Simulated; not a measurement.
Mt, configuration [Rn] 5f14 6d5 7s2 7p2 (a chosen configuration; the ground configuration is not known).

All-electron calculation, Dirac Kohn-Sham, revPBE, spin-unpolarised, spherical densities, point nucleus; open shells fill j = l - 1/2 first. Program: a radial shooting solver on a logarithmic mesh with Libxc functionals.

Energy parts (eV):
| part | energy |
|---|---|
| total | -1199166.31 |
| kinetic | 1693900.44 |
| electron-nucleus | -3305448.67 |
| Hartree | 430558.00 |
| exchange-correlation | -18176.08 |

Orbitals (lengths in bohr, moments of r in powers of bohr; r(90%) holds 90 % of the orbital's charge):
| orbital | occ. | eigenvalue (eV) | r(90%) | small-component weight |
|---|---|---|---|---|
| 1s1/2 | 2 | -178944.9 | 0.0195 | 1.95e-01 |
| 2s1/2 | 2 | -35881.50 | 0.0681 | 4.76e-02 |
| 2p1/2 | 2 | -34721.09 | 0.0578 | 4.77e-02 |
| 2p3/2 | 4 | -25384.07 | 0.0751 | 3.67e-02 |
| 3s1/2 | 2 | -9530.555 | 0.166 | 1.66e-02 |
| 3p1/2 | 2 | -9016.596 | 0.159 | 1.66e-02 |
| 3p3/2 | 4 | -6771.944 | 0.190 | 1.33e-02 |
| 3d3/2 | 4 | -6041.376 | 0.169 | 1.32e-02 |
| 3d5/2 | 6 | -5646.814 | 0.177 | 1.25e-02 |
| 4s1/2 | 2 | -2676.765 | 0.344 | 6.42e-03 |
| 4p1/2 | 2 | -2437.063 | 0.343 | 6.30e-03 |
| 4p3/2 | 4 | -1804.784 | 0.402 | 5.04e-03 |
| 4d3/2 | 4 | -1452.558 | 0.399 | 4.81e-03 |
| 4d5/2 | 6 | -1348.081 | 0.415 | 4.55e-03 |
| 4f5/2 | 6 | -885.0070 | 0.399 | 4.19e-03 |
| 4f7/2 | 8 | -854.6375 | 0.406 | 4.08e-03 |
| 5s1/2 | 2 | -673.6210 | 0.673 | 2.38e-03 |
| 5p1/2 | 2 | -570.3883 | 0.693 | 2.26e-03 |
| 5p3/2 | 4 | -393.9188 | 0.812 | 1.75e-03 |
| 5d3/2 | 4 | -249.4361 | 0.882 | 1.51e-03 |
| 5d5/2 | 6 | -224.2251 | 0.920 | 1.41e-03 |
| 5f5/2 | 6 | -56.7136 | 1.17 | 9.68e-04 |
| 5f7/2 | 8 | -51.8034 | 1.20 | 9.27e-04 |
| 6s1/2 | 2 | -116.9511 | 1.41 | 6.67e-04 |
| 6p1/2 | 2 | -82.0212 | 1.54 | 5.70e-04 |
| 6p3/2 | 4 | -48.1014 | 1.89 | 3.83e-04 |
| 6d3/2 | 4 | -10.8369 | 2.73 | 2.02e-04 |
| 6d5/2 | 1 | -8.3839 | 2.97 | 1.74e-04 |
| 7s1/2 | 2 | -10.5700 | 3.71 | 9.98e-05 |
| 7p1/2 | 2 | -4.0983 | 4.94 | 5.81e-05 |
| 7p3/2 | 0 | -1.6582 | 7.23 | 2.76e-05 |

The highest occupied level is 7p1/2 at -4.098 eV. The density falls to 0.001 e/bohr^3 at r = 4.82 bohr. Summed over all electrons, <r^2> = 91.41 bohr^2, which gives a Langevin (diamagnetic) susceptibility term of -72.4 x 10^-6 cm^3/mol.

Time and hardware: the run behind this took 0.24 s (wall time) on one thread (processor not recorded).
